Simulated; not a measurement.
System: C$_{4}$H$_{5}$FO$_{2}$ (charge 0, singlet). 
Geometry from a B3LYP-D3(BJ)/def2-TZVP optimisation:
```
C
O 1 1.2086
O 1 1.3430 2 123.75
C 3 1.4353 1 115.50 2 0.00
H 4 1.0861 3 105.43 1 180.00
H 4 1.0893 5 110.71 3 -119.49
H 4 1.0893 5 110.71 6 -121.01
C 1 1.4742 2 122.51 3 -180.00
C 8 1.3280 1 129.16 2 180.00
F 9 1.3311 8 124.89 1 0.00
H 8 1.0805 9 116.67 10 -180.00
H 9 1.0831 8 123.24 11 0.00
```

Dipole moments at this geometry, in debye (magnitudes).

```
level                program  dipole (D)
-------------------  -------  ----------
PBE/def2-TZVPD       unnamed        1.50
revPBE/def2-TZVPD    unnamed        1.51
PBE0/def2-TZVPD      unnamed        1.52
BHLYP/def2-TZVPD     unnamed         ___
HSE06/def2-TZVPD     unnamed        1.52
CCSD(T)/aug-cc-pVDZ  unnamed         ___
```

Q: Fill in the missing entries.

A: 
- BHLYP/def2-TZVPD, dipole (D): 1.54
- CCSD(T)/aug-cc-pVDZ, dipole (D): 1.32
